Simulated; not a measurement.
**Ligand exchange: GaH(NH2)2 + C2H8N2 → Ga(NH2)3 + C2H7N**

Gas-phase species: GaH(NH2)2, singlet; C2H8N2 (ethylhydrazine) `CCNN`, singlet; Ga(NH2)3, singlet; C2H7N (ethanamine) `CCN`, singlet. The partners trade H for NH2: Ga–H and N–NH2 bonds give way to Ga–NH2 and N–H.

Shapes, held fixed at every level: PBE0-D4/def2-TZVP. Flexible molecules stand in one conformer, not always the lowest. Programs: an electronic-structure code. Electronic energies: no zero-point or thermal term.

```tsv
level	kind	ΔE (kJ/mol)	less CCSD(T)/def2-TZVPP	core time (sum over the molecules)
PBE-D4/def2-TZVPP	GGA	-167.8	+19.6	18 s
r2SCAN-D4/def2-TZVPP	meta-GGA	-179.1	+8.3	28 s
PBE0-D4/def2-TZVPP	global hybrid	-174.0	+13.4	21 s
wB97X-V/def2-TZVPP	range-separated hybrid	-173.9	+13.5	46 s
B2PLYP/def2-TZVPP	double hybrid	-184.7	+2.7	37 s
CCSD/def2-TZVPP	coupled cluster or CI	-188.4	-1.0	–
CCSD(T)/def2-TZVPP	coupled cluster or CI	-187.4	0.0	–
```

The highest level, CCSD(T)/def2-TZVPP, gives ΔE = -187.4 kJ/mol; the levels span -188.4 to -167.8. The column of differences is taken from that level and isn't an error. No measured value is set beside it here. Relativity is left out for Ga. Outer-core shells of Ga are correlated, in sets that cover them unevenly. Core time is wall time times threads, on shared x86 and Arm servers, and rough.

Time and hardware: 27 timed runs behind this (inputs of 8 to 12 atoms) took 1.2 s to 2 min of wall time each (median 3 s), on 2 to 4 threads of AMD EPYC 7R13 (where recorded), plus one NVIDIA H100 GPU for one of the runs. Some hosts and some GPUs were shared, so the times are rough. The program was a development build.
